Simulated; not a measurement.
## What a proton shuttle does

CH₆Si ([CH3][SiH3]) + NH₃ → CH₇NSi ([CH3][SiH2][NH2]) + H₂ (links in brackets), a four-centre ligand exchange, has a barrier of 194.9 kJ/mol above its start structure and a step energy of -19.8 kJ/mol. One NH₃ is now added to the ring of the saddle, taking the hydrogen and handing on one of its own. Gas-phase electronic energies, without zero-point energy, by CCSD(T) at an estimated basis limit (MP2 extrapolated from triple and quadruple zeta, plus CCSD(T) − MP2 in triple zeta); the program, def2-TZVPP and QZVPP, frozen cores, on PBE0-D4/def2-TZVP structures. Extrapolation: Hartree–Fock as exp(−7.88 √X), correlation as X^−2.97. Each barrier counts from its own start structure, which holds all the molecules, is reached by relaxing down from the saddle and may not be the deepest complex; no counterpoise correction.

What are the barrier and the step energy with the shuttle? (Judge from chemistry; the value comes from the calculation.)

The calculation gives: Barrier 173.8 kJ/mol, 21.2 kJ/mol lower than without; step energy -19.1 kJ/mol, both from the start structure. Counted from all the molecules apart, the saddle lies at 147.7 kJ/mol with the shuttle and at 185.4 kJ/mol without; the start well goes from -9.5 to -26.1 kJ/mol. At the saddle the angle at each passing proton is N–H···H 137° without the shuttle, against N–H···N 149° and N–H···H 150° with it. Bringing in the extra molecule costs entropy, which these electronic energies leave out.

No T1 diagnostic of these runs exceeds 0.011.

For scale, one of the runs: CCSD(T)/def2-TZVPP, 303 basis functions, launched by `dft run in.yaml --threads 8 --pin off --events-out ev --progress --plain --max-ram 19148MiB`. The run took 2.6 min on 8 CPU threads of an Arm Neoverse V1 (shared host), with 11 GiB of host memory at its peak.
